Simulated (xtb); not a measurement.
C4H12N2Sb, doublet, at a GFN2-xTB geometry of the parent state (a state made from the parent by changing its charge; the spin is typed, not shown lowest); GFN1-xTB (xtb).

xtb was given this input:
```
$ xtb mol.xyz --gfn 1 --chrg 0 --uhf 1 --json

# file mol.xyz
19

Sb    -0.14650279    -0.09634215     0.77214499
N     -0.06896390     1.56279240    -0.29011579
C     -0.30634974     1.71613243    -1.70596610
C      0.16489784     2.81966951     0.39192350
H     -1.05302182     2.49861114    -1.86086738
H      0.60193205     2.01726531    -2.23426893
H     -0.68699595     0.79030343    -2.12997195
H      1.08527856     3.28091522     0.02455244
H     -0.65846276     3.51339165     0.20895256
H      0.26260304     2.66062157     1.46624827
N      0.23929888    -1.45077788    -0.60763710
C     -0.16808084    -2.82176269    -0.37514750
C      0.97826072    -1.27427496    -1.83535019
H     -0.87210739    -3.14073106    -1.14807412
H      0.69616818    -3.48859607    -0.40767951
H     -0.65393944    -2.91796951     0.59629572
H      1.76493897    -2.03044509    -1.89130198
H      0.33636957    -1.40022586    -2.71106293
H      1.44416626    -0.29237831    -1.86070476
```

Output, abridged:

```
   ID    Z sym.   atoms
    1   51 Sb     1
    2    7 N      2, 11
    3    6 C      3, 4, 12, 13
    4    1 H      5-10, 14-19

           -------------------------------------------------
          |                Calculation Setup                |
           -------------------------------------------------

           -------------------------------------------------
          |                 G F N 1 - x T B                 |
           -------------------------------------------------

          ...................................................
          :                      SETUP                      :
          :.................................................:
          :  # basis functions                  58          :
          :  # atomic orbitals                  57          :
          :  # shells                           39          :
          :  # electrons                        43          :
          :  # halogen bonds                     0          :
          :  max. iterations                   250          :
          :  Hamiltonian                  GFN1-xTB          :
          :  restarted?                      false          :
          :  GBSA solvation                  false          :
          :  PC potential                    false          :
          :  electronic temp.          300.0000000     K    :
          :  accuracy                    1.0000000          :
          :  -> integral cutoff          0.2500000E+02      :
          :  -> integral neglect         0.1000000E-07      :
          :  -> SCF convergence          0.1000000E-05 Eh   :
          :  -> wf. convergence          0.2000000E-04 e    :
          :  Broyden damping             0.4000000          :
          :  net charge                          0          :
          :  unpaired electrons                  1          :
          ...................................................

 iter      E             dE          RMSdq      gap      omega  full diag
   1    -23.9529152 -0.239529E+02  0.696E+00    2.64       0.0  T
   2    -23.9805472 -0.276319E-01  0.446E+00    2.67       1.0  T
   3    -23.8713192  0.109228E+00  0.224E+00    2.54       1.0  T
   4    -23.9926566 -0.121337E+00  0.386E-01    2.75       1.0  T
   5    -23.9942483 -0.159177E-02  0.675E-02    2.75       1.0  T
   6    -23.9943232 -0.748217E-04  0.123E-02    2.75       1.9  T
   7    -23.9943247 -0.159695E-05  0.381E-03    2.74       6.0  T
   8    -23.9943249 -0.195204E-06  0.294E-04    2.75      77.9  T
   9    -23.9943249 -0.589271E-09  0.873E-05    2.75     262.7  T
  10    -23.9943249 -0.512621E-10  0.699E-06    2.75    3283.1  T

   *** convergence criteria satisfied after 10 iterations ***

         :::::::::::::::::::::::::::::::::::::::::::::::::::::
         ::                     SUMMARY                     ::
         :::::::::::::::::::::::::::::::::::::::::::::::::::::
         :: total energy             -23.750379703175 Eh    ::
         :: gradient norm              0.064553267114 Eh/a0 ::
         :: HOMO-LUMO gap              2.745145838099 eV    ::
         ::.................................................::
         :: SCC energy               -23.994324945806 Eh    ::
         :: -> electrostatic           0.045442584669 Eh    ::
         :: repulsion energy           0.252375271584 Eh    ::
         :: dispersion energy         -0.008430028953 Eh    ::
         :: halogen bond corr.         0.000000000000 Eh    ::
         :: add. restraining           0.000000000000 Eh    ::
         :: total charge              -0.000000000000 e     ::
         :::::::::::::::::::::::::::::::::::::::::::::::::::::

           -------------------------------------------------
          |                Property Printout                |
           -------------------------------------------------

    * Orbital Energies and Occupations

         #    Occupation            Energy/Eh            Energy/eV
      -------------------------------------------------------------
         1        2.0000           -0.8530367             -23.2123
       ...           ...                  ...                  ...
        10        2.0000           -0.5340341             -14.5318
        11        2.0000           -0.5290398             -14.3959
        12        2.0000           -0.5212748             -14.1846
        13        2.0000           -0.5183829             -14.1059
        14        2.0000           -0.4991041             -13.5813
        15        2.0000           -0.4978835             -13.5481
        16        2.0000           -0.4804029             -13.0724
        17        2.0000           -0.4758177             -12.9477
        18        2.0000           -0.4482918             -12.1986
        19        2.0000           -0.4320091             -11.7556
        20        2.0000           -0.3877414             -10.5510
        21        2.0000           -0.3590497              -9.7702
        22        1.0000           -0.2883455              -7.8463 (HOMO)
        23                         -0.1874632              -5.1011 (LUMO)
        24                         -0.1585933              -4.3155
        25                         -0.1292354              -3.5167
        26                         -0.1212877              -3.3004
        27                         -0.1209303              -3.2907
        28                         -0.1143472              -3.1115
        29                         -0.1045883              -2.8460
        30                         -0.0853415              -2.3223
        31                         -0.0593468              -1.6149
        32                         -0.0567569              -1.5444
        33                         -0.0459300              -1.2498
       ...                                ...                  ...
        57                          0.5974117              16.2564
      -------------------------------------------------------------
                  HL-Gap            0.1008823 Eh            2.7451 eV
             Fermi-level           -0.2808010 Eh           -7.6410 eV

  Mulliken/CM5 charges         n(s)   n(p)   n(d)
     1Sb    0.36916  0.55815   1.954  2.648  0.029
     2N    -0.38859 -0.67975   1.490  3.898  0.000
     3C     0.06498 -0.02360   0.988  2.947  0.000
     4C     0.06280 -0.02579   0.991  2.946  0.000
     5H     0.01154  0.07365   0.988  0.000  0.000
     6H     0.00941  0.07038   0.991  0.000  0.000
     7H     0.02188  0.08725   0.978  0.000  0.000
     8H     0.01344  0.07464   0.987  0.000  0.000
     9H     0.01249  0.07381   0.988  0.000  0.000
    10H     0.00746  0.07034   0.993  0.000  0.000
    11N    -0.38859 -0.67975   1.490  3.898  0.000
    12C     0.06280 -0.02579   0.991  2.946  0.000
    13C     0.06498 -0.02360   0.988  2.947  0.000
    14H     0.01344  0.07464   0.987  0.000  0.000
    15H     0.01249  0.07381   0.988  0.000  0.000
    16H     0.00746  0.07034   0.993  0.000  0.000
    17H     0.01154  0.07365   0.988  0.000  0.000
    18H     0.00941  0.07038   0.991  0.000  0.000
    19H     0.02188  0.08725   0.978  0.000  0.000

Wiberg/Mayer (AO) data.
largest (>0.10) Wiberg bond orders for each atom

 ---------------------------------------------------------------------------
     #   Z sym  total        # sym  WBO       # sym  WBO       # sym  WBO
 ---------------------------------------------------------------------------
     1  51 Sb   2.191 --    11 N    1.100     2 N    1.100
     2   7 N    3.182 --     1 Sb   1.100     4 C    0.989     3 C    0.985
     3   6 C    3.977 --     7 H    0.992     6 H    0.988     5 H    0.986
                             2 N    0.985
     4   6 C    3.979 --    10 H    0.991     9 H    0.990     2 N    0.989
                             8 H    0.989
     5   1 H    1.011 --     3 C    0.986
     6   1 H    1.013 --     3 C    0.988
     7   1 H    1.010 --     3 C    0.992
     8   1 H    1.011 --     4 C    0.989
     9   1 H    1.011 --     4 C    0.990
    10   1 H    1.011 --     4 C    0.991
    11   7 N    3.182 --     1 Sb   1.100    12 C    0.989    13 C    0.985
    12   6 C    3.979 --    16 H    0.991    15 H    0.990    11 N    0.989
                            14 H    0.989
    13   6 C    3.977 --    19 H    0.992    18 H    0.988    17 H    0.986
                            11 N    0.985
    14   1 H    1.011 --    12 C    0.989
    15   1 H    1.011 --    12 C    0.990
    16   1 H    1.011 --    12 C    0.991
    17   1 H    1.011 --    13 C    0.986
    18   1 H    1.013 --    13 C    0.988
    19   1 H    1.010 --    13 C    0.992
 ---------------------------------------------------------------------------

Topologies differ in total number of bonds
Writing topology from bond orders to xtbtopo.mol

 dipole moment from electron density (au)
     X       Y       Z
   0.0314   0.0207  -0.1656  total (Debye):    0.432

           -------------------------------------------------
          | TOTAL ENERGY              -23.750379703175 Eh   |
          | GRADIENT NORM               0.064553267114 Eh/α |
          | HOMO-LUMO GAP               2.745145838099 eV   |
           -------------------------------------------------

normal termination of xtb
```
